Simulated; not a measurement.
Numerical settings for the actinium ion Ac3+, [Rn]. Calculated with a radial shooting solver on a logarithmic mesh with Libxc functionals: Dirac Kohn-Sham, LDA (Slater exchange, Perdew-Wang correlation), spin-unpolarised, spherical densities, point nucleus. The defaults (mesh step 0.008 in ln r, mesh end at 40 bohr or more with all orbitals vanishing there, Anderson mixing 0.5 over 9 steps, residual threshold near 1e-9 with the energy settled to 1e-9 hartree or 1e-11 of itself, here a cap of 90 iterations) give E = -25771.610 hartree and 6p3/2 at -39.527 eV in 14 iterations. Run on one thread of a shared host, so times are rough (Intel(R) Xeon(R) 6975P-C): 0.15 s of CPU time, 0.15 s wall, 14 iterations on 2546 mesh points. Changes against that run (0 stands for a change within the tolerance of the run):

setting                    iterations  converged  E (mhartree)  e(6p3/2) (meV)  CPU (s)
mesh step in ln r 0.05             14        yes        +0.472        -0.00842     0.03
mesh step in ln r 0.08              2         no      diverged               -     0.04
mesh step in ln r 0.012            14        yes             0               0      0.1
mesh end (bohr) 20                 14        yes             0               0     0.14
mesh end (bohr) 400                14        yes             0               0     0.15
residual threshold 0.01             8        yes      +0.00268           -7.27     0.11
residual threshold 0.001            8        yes      +0.00268           -7.27     0.11
mixing 0.01                        19        yes             0               0      0.2
linear mixing, mixing 0.2          88        yes             0               0     0.65
linear mixing, mixing 1            90         no          +936       +3.46e+03      1.4
mixing history 20                  16        yes             0               0     0.16
iteration cap 8                     8         no             0          -0.934      0.1

No run marked as converged misses the energy by more than 1 mhartree. A mesh that ends early acts as a hard wall.
